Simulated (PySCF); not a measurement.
Geometry:
| atom | x (Å) | y (Å) | z (Å) |
| --- | --- | --- | --- |
| C1 | -2.282 | -1.064 | -0.491 |
| B2 | -1.310 | 0.170 | -0.338 |
| C3 | -1.938 | 1.615 | -0.451 |
| N4 | 0.118 | -0.015 | -0.101 |
| B5 | 0.749 | -1.298 | -0.332 |
| N6 | 2.146 | -1.446 | -0.100 |
| B7 | 2.971 | -0.387 | 0.377 |
| N8 | 2.327 | 0.862 | 0.613 |
| B9 | 0.940 | 1.077 | 0.377 |
| H10 | -1.978 | -1.969 | 0.052 |
| H11 | -3.311 | -0.797 | -0.203 |
| H12 | -2.329 | -1.337 | -1.562 |
| H13 | -2.859 | 1.605 | -1.055 |
| H14 | -2.243 | 1.936 | 0.563 |
| H15 | -1.261 | 2.390 | -0.834 |
| H16 | 0.123 | -2.244 | -0.742 |
| H17 | 2.566 | -2.347 | -0.286 |
| H18 | 4.155 | -0.540 | 0.572 |
| H19 | 2.877 | 1.638 | 0.957 |
| H20 | 0.472 | 2.165 | 0.605 |

- PBE0-D3(BJ)/def2-SVP geometry
- PBE0/pcSseg-1 with gauge-including orbitals
- run in PySCF
- one conformer, isolated molecule, equivalent nuclei averaged, non-relativistic Hamiltonian

Referencing at the same level of theory: 13C (σref 184.41) and 1H (σref 31.27) vs TMS; BF3·OEt2 for 11B (σref 100.73); 15N (σref 265.67) against NH3.

| atoms | nucleus | count | δ (ppm) |
| --- | --- | --- | --- |
| H10/H11/H12/H13/H14/H15 | 1H | 6 | 0.86 |
| B5/B9 | 11B | 2 | ? |
| C1/C3 | 13C | 2 | 12.0 |
| B2 | 11B | 1 | ? |
| B7 | 11B | 1 | 28.1 |
| H18 | 1H | 1 | 4.79 |
| N4 | 15N | 1 | 193.4 |
| H17/H19 | 1H | 2 | 5.80 |
| N6/N8 | 15N | 2 | ? |
| H16/H20 | 1H | 2 | 5.21 |

Q: Fill in the missing shifts.

A: 
- B2: 65.0 ppm, boron bonded to 2 C, N
- B5/B9: 30.8 ppm, boron bonded to 2 N, H, in a 6-membered ring
- N6/N8: 148.8 ppm, nitrogen bonded to 2 B, H, in a 6-membered ring

The OH or NH signal is concentration- and solvent-dependent in practice; the value given is the gas-phase one. Hydrogens on boron are broadened and split by 11B (spin 3/2, 80 %) and 10B (spin 3). A carbon bonded to boron is broadened by the quadrupolar boron nucleus and is often missing from a measured spectrum. Shifts are as computed. Against solution values, carbons near 30 ppm lie about +2 ppm off and those near 130 ppm about +5 ppm. Of 1211 compounds with measured shifts, 218 miss one by over three times the rms of a fit or turn the order of signals round; such compounds aren't used in these exercises. Experimental scales use liquid or dissolved standards, which lie at an offset from isolated NH3 (liquid NH3: subtract about 20 ppm). Unscaled 15N shifts of sp2 nitrogen come out 20 to 40 ppm too high even then.

Timing: the PBE0/pcSseg-1 NMR shielding run behind this (20 atoms in its input) needed 1.9 min (wall time) on one thread of Intel Xeon at 2.5 GHz, with a peak memory of 0.92 GiB. The host was shared with other jobs.
